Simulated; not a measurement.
Ideal-gas functions of C2H4FSi (`[CH]=C[SiH2]F`) radical at 800 K and 1 bar, from a frequency run at PBE0-D4/def2-TZVP.

Molar mass 75.14 g/mol, point group C1 (symmetry number 1), electronic degeneracy 2, moments of inertia 29.333, 149.799, 161.017 u Å². Harmonic wavenumbers (cm⁻¹, unscaled): 78, 213, 267, 526, 647, 680, 742, 853, 865, 868, 918, 958, 1153, 1654, 2236, 2262, 3034, 3237.

Use S(trans) = R[1.5 ln M + 2.5 ln T − 1.1517]; rotational temperatures θ = 24.2544 K / I; S(rot) = R[ln(√π/σ · √(T³/θAθBθC)) + 1.5]; for each mode x = 1.438777 ν̃/T, S = R[x/(eˣ − 1) − ln(1 − e⁻ˣ)] and H = RT x/(eˣ − 1); 1 cm⁻¹ = 0.0119627 kJ/mol; R = 8.31446 J/(mol·K).

Q: By hand: the entropy, in J/(mol·K).

A: Translation 183.2. Rotation: θ = 0.8269, 0.1619, 0.1506 K, giving 116.8. Vibration, mode by mode: 24.65, 16.34, 14.49, 9.08, 7.51, 7.14, 6.51, 5.53, 5.43, 5.41, 5.03, 4.75, 3.60, 1.77, 0.76, 0.73, 0.23, 0.17, in all 119.1. Electronic 5.8. Sum 424.9 J/(mol·K).

Q: By hand: H − E and G − E in kJ/mol, counted from the electronic energy.

A: Zero-point energy ½ × 21191 × 0.0119627 = 126.8; thermal vibration 48.6; translation, rotation and pV give 4 RT = 26.6. H − E = 202.0 kJ/mol, and G − E = 202.0 − 800 × 424.9/1000 = -137.9 kJ/mol.

Vibration gives 28 % of the entropy, 24.7 J/(mol·K) of it from the mode under 150 cm⁻¹: soft modes count most, and the harmonic formula is weakest for them. The sum counts one conformer and one mirror image; others add a mixing term.

Wall times of runs on this molecule (8 atoms): PBE0-D4/def2-TZVP relaxation, 19 s; PBE0-D4/def2-TZVP vibrational analysis, 55 s. They ran on 4 threads of Intel Xeon Platinum 8581C. The hosts were shared, and the program was a development build.
